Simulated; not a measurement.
Values are calculated unless marked as measured or tabulated.
Species: Pu XXXVI. Configuration: [Kr] 4d10 4f13.

Code: a radial shooting solver on a logarithmic mesh with Libxc functionals. Model: scalar-relativistic Kohn-Sham, r2SCAN, spin-unpolarised, spherical densities, finite nucleus; meta-GGA in the generalised Kohn-Sham scheme; Fermi nuclear charge, rms radius 5.8948 fm.

Energy parts (eV):
part                       energy
total                  -787639.33
kinetic                 935999.86
electron-nucleus      -1932548.03
Hartree                 221064.67
exchange-correlation    -12155.83

Orbitals (lengths in bohr, moments of r in powers of bohr; r(90%) holds 90 % of the orbital's charge):
1s: occ. 2; eigenvalue (eV) -123471.7; <r^4> 1.748e-07; r(90%) 0.0245; <r> 0.01322
2s: occ. 2; eigenvalue (eV) -24238.87; <r^4> 0.00002363; r(90%) 0.0867; <r> 0.05546
2p: occ. 6; eigenvalue (eV) -20195.26; <r^4> 0.00002196; r(90%) 0.0851; <r> 0.05197
3s: occ. 2; eigenvalue (eV) -7000.311; <r^4> 0.0008244; r(90%) 0.210; <r> 0.1428
3p: occ. 6; eigenvalue (eV) -5877.987; <r^4> 0.0009962; r(90%) 0.221; <r> 0.1474
3d: occ. 10; eigenvalue (eV) -4935.556; <r^4> 0.0007691; r(90%) 0.207; <r> 0.1342
4s: occ. 2; eigenvalue (eV) -2592.516; <r^4> 0.01560; r(90%) 0.435; <r> 0.3053
4p: occ. 6; eigenvalue (eV) -2218.209; <r^4> 0.02109; r(90%) 0.470; <r> 0.3272
4d: occ. 10; eigenvalue (eV) -1852.992; <r^4> 0.02477; r(90%) 0.492; <r> 0.3352
4f: occ. 13; eigenvalue (eV) -1476.760; <r^4> 0.02339; r(90%) 0.488; <r> 0.3215

The highest occupied level is 4f at -1476.8 eV. The electron density at the nucleus is 8.006e+06 e/bohr^3 (large components only). For comparison, the ionisation energy in NIST's Atomic Spectra Database is 1420 eV (theoretical). In exact Kohn-Sham theory the highest level is minus the ionisation energy; the functional's error, spin-orbit coupling or QED terms that a run lacks, the filling of open shells and the uncertainty of a tabulated value can all part the two.

Beside tabulated values, note that spin-unpolarised runs miss the spin-polarisation part of the exchange energy of open shells, and scalar-relativistic runs lack spin-orbit coupling.

Time and hardware: the calculation behind this took 0.1 s of wall time on one thread (processor not recorded).
